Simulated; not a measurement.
Species: At2+. Configuration: [Xe] 4f14 5d10 6p5 (not the ground configuration). All-electron calculation, non-relativistic Kohn-Sham, PBE, spin-polarised, spherical densities, point nucleus; open shells are filled with parallel spins first (spin-orbit coupling, left out, can overturn this in heavy ions); relativity is left out, which matters for an element this heavy. Program: a radial shooting solver on a logarithmic mesh with Libxc functionals.

Normalised radial functions P(r) = r R(r), r in bohr:

r         5s down    5p up
0.002283   0.1113   0.0067
0.003095   0.1400   0.0120
0.004161   0.1703   0.0206
0.005639   0.1998   0.0356
0.007581   0.2194   0.0591
0.01027    0.2181   0.0963
0.01381    0.1800   0.1486
0.01872    0.0873   0.2179
0.02517   -0.0583   0.2894
0.03411   -0.2346   0.3359
0.04623   -0.3540   0.3007
0.06216   -0.2982   0.1338
0.08424    0.0001  -0.1659
0.1133     0.3842  -0.4343
0.1535     0.4887  -0.4077
0.2064     0.0413   0.0450
0.2797    -0.6153   0.6010
0.376     -0.6286   0.5886
0.5096     0.2405  -0.1785
0.6907     1.1413  -1.0310
0.9286     1.2268  -1.2141
1.258      0.6912  -0.7778
1.692      0.2234  -0.3010
2.293      0.0368  -0.0645
3.083      0.0029  -0.0073
4.178      0.0001  -0.0003
5.618      0.0000  0.0000
7.613      0.0000  0.0000

5s down: eigenvalue -169.26 eV, 4 radial nodes at r = 0.0226, 0.0842, 0.210, 0.476 bohr, <r> = 0.880 bohr, 90 % of the charge inside 1.25 bohr. 5p up: eigenvalue -130.41 eV, 3 radial nodes at r = 0.0720, 0.202, 0.482 bohr, <r> = 0.933 bohr, 90 % of the charge inside 1.33 bohr.

Run time: the calculation behind this took 0.25 s (wall time) on one thread (processor not recorded).
